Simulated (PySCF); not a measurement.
## ¹⁵N shieldings along a series

GIAO PBE0/pcSseg-1 on GFN2-xTB geometries (PySCF, gas phase, non-relativistic):

```csv
SMILES,Hirshfeld charge (e) of N,σ(N) (ppm)
N#CC1(F)[SiH2]CCC[SiH2]1,-0.217,-60.8
N#C[C@]1(F)CCC[SiH2]1,-0.216,-50.1
N#C[C@@]1(F)CC[SiH2][SiH2]1,-0.211,-51.6
N#C[C@@]1(F)CCC[SiH2][SiH2]1,-0.209,-51.3
N#C[C@@]1([SiH2]F)CCC[SiH2]1,-0.243,-27.1
CC[C@@H]1CC[C@](F)(C#N)[SiH2]1,-0.214,-53.3
C[Si@@H]1CCC[C@]1(F)C#N,-0.218,-49.3
N#C[C@]1(F)CC[SiH2]C[SiH2]1,-0.209,-50.9
```

Problem. Fit σ(N) as a line in the Hirshfeld charge of N. How well does it hold?

Solution. σ = -210.7 − 743.5 x, with x in e; correlation -0.85, rms deviation 4.8 ppm, largest 11.4 ppm at `N#CC1(F)[SiH2]CCC[SiH2]1`. A charge says how many electrons sit at the atom, not how easily they circulate, so such a line holds only within like compounds.

Problem. A further member, `N#C[C@@]1(F)CCCC[SiH2]1`, has x = -0.209. What does the line predict, and what does the calculation give?

Solution. The line gives -55.3 ppm; the calculation -53.7 ppm, a difference of 1.6 ppm, within the usual scatter of the fit.

Timing: 9 timed runs behind this (PBE0/pcSseg-1 NMR shielding; inputs of 16 to 22 atoms) took 74 s to 2.6 min of wall time each (median 2 min), on one thread of AMD EPYC or Intel Xeon at 2.5 GHz. The hosts were shared with other jobs.
